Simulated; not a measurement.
HS2 (SMILES [S]S), doublet, geometry from GFN2-xTB.

Input for the program:
Input:
```yaml
crystal:
  periodic: [false, false, false]
  atoms:
    - {symbol: S, position_ang: [0.91761441, -0.43745205, -0.02333694]}
    - {symbol: S, position_ang: [-0.81324120, 0.47362990, 0.02112633]}
    - {symbol: H, position_ang: [-1.66997130, -0.57884553, 0.03536987]}
basis:
  gaussian:
    orbitals: 6-31G
correlation: {method: sc_nevpt2, electrons: all, active_space: {window: {electrons: 7, orbitals: 5}}}
magnetization: {spin_polarized: false, initial_magnetization: 1}
```

Q: What does this run give for the number of basis functions and the total energy?

A: 
The number of basis functions comes out as 28 and the total energy comes out as -795.6056 Eh.
